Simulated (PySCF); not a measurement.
Compound: Zr(C5H4F)Cl3, C₅H₄Cl₃FZr (singlet state).
SMILES: `F[c-]12->[Zr+]345([Cl])([Cl])([Cl])<-[cH]([cH]->3[cH]->41)[cH]->52`

The closed-shell ground state was solved at several levels (PySCF, density fitting, gas phase). Geometry: PBE0-D3(BJ)/def2-SVP; no solvent, vibrations or thermal averaging. Atoms past krypton carry effective core potentials; spin–orbit coupling is left out.

```
                         level  basis functions  HOMO (eV)  LUMO (eV)  gap (eV)  dipole (D)
KT2/pcSseg-1 (def2-TZVP on Zr)              234      -6.91      -3.15      3.76        4.14
               B3LYP/def2-SVPD              270      -7.76      -2.48      5.28        4.19
```

Q: What might PBE0/pcSseg-1 (def2-TZVP on Zr) (234 basis functions) give for the same quantities?

A: HOMO -8.04 eV, LUMO -2.31 eV, gap 5.73 eV, dipole 4.37 D.

Q: Over all these levels, which gives the widest orbital gap and which the narrowest?

A: PBE0/pcSseg-1 (def2-TZVP on Zr) (global hybrid, 25 % exact exchange) has the widest, 5.73 eV, and KT2/pcSseg-1 (def2-TZVP on Zr) (GGA) the narrowest, 3.76 eV. The two share the basis. From the narrowest to the widest the HOMO moves by -1.13 eV and the LUMO by +0.84 eV.

Q: How far do the dipole and the HOMO energy spread over the levels?

A: The dipole runs from 4.14 to 4.37 D (mean 4.23 D) and the HOMO from -8.04 to -6.91 eV.

Wall times with 14 atoms in the input: PBE0/pcSseg-1 Zr:def2-TZVP NMR shielding, 3.1 min; KT2/pcSseg-1 Zr:def2-TZVP NMR shielding, 3.7 min; TDDFT B3LYP/def2-SVPD, 22 min. They ran on one thread of Intel Xeon at 2.5 GHz. This isn't a like-for-like benchmark. The hosts were shared with other jobs.
